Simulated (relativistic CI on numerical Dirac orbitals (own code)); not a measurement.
## Sensitivity of the levels of Cf85+ to α and to the nuclear radius

Computed by Dirac-Coulomb-Breit CI, orbitals from a KLI potential per configuration, derivatives by finite differences, unscaled Slater integrals, QED left out (own radial code, finite nucleus).

Configuration list (outside the closed core [Ne]): 3s²3p, 3s²3d, 3s3p², 3p³, 3s3p3d, 3p3d², 3s3d², 3p²3d. Levels of other configurations are missing.

With x = (α/α₀)² − 1 an excitation energy changes as ω = ω₀ + qx; K = 2q/ω₀ is the relative enhancement. Terms are leading LS components, so labels can repeat. The field-shift factor is F = δν/δ⟨r²⟩ for the transition from the lowest level.

Lowest level 3s²3p ²P°1/2.

```csv
Level,ω₀ (cm⁻¹),q (cm⁻¹),F (GHz/fm²)
3s3p² ⁴P1/2,2295246,941700,-75600
3s²3p ²P°3/2,11784861,1.754e+07,-13000
3s3p² ⁴P3/2,13691391,1.837e+07,-86000
3s3p² ²D5/2,13915367,1.84e+07,-87400
3s²3d ²D3/2,14064883,1.814e+07,-59000
3s3p² ²P1/2,14274060,1.845e+07,-88000
3s²3d ²D3/2,14618897,1.811e+07,-43500
3s3p3d ⁴F°3/2,16119403,1.861e+07,-91600
3s3p3d ⁴F°5/2,16356543,1.86e+07,-87600
3p³ ²P°3/2,16405917,1.906e+07,-133000
3s3p3d ⁴D°1/2,16697700,1.872e+07,-87500
3s²3d ²D5/2,16809447,2.032e+07,-13000
3s3p3d ²P°3/2,16880844,1.902e+07,-112000
3s3p3d ⁴P°5/2,18757353,2.116e+07,-87100
3p²3d ²D3/2,18868722,1.956e+07,-162000
3s3p3d ²F°7/2,18946351,2.119e+07,-87300
3s3p3d ²F°5/2,19065454,2.123e+07,-87500
3s3p3d ²P°3/2,19101496,2.123e+07,-88700
3p²3d ²D5/2,21475329,2.215e+07,-162000
3s3p² ⁴P5/2,25604694,3.594e+07,-100000
3s3p² ²S1/2,26052135,3.599e+07,-100000
3s3p² ²P3/2,26138065,3.6e+07,-100000
3p³ ²D°5/2,27928402,3.639e+07,-128000
```

At this charge energies of transitions that change n are usually good to better than 1 %, and those within a shell (Δn = 0) to a few per cent.

Q: Which transition from the lowest level has the largest |K|?

A: 3s²3p ²P°3/2 at 11784861 cm⁻¹, K = 2.98.
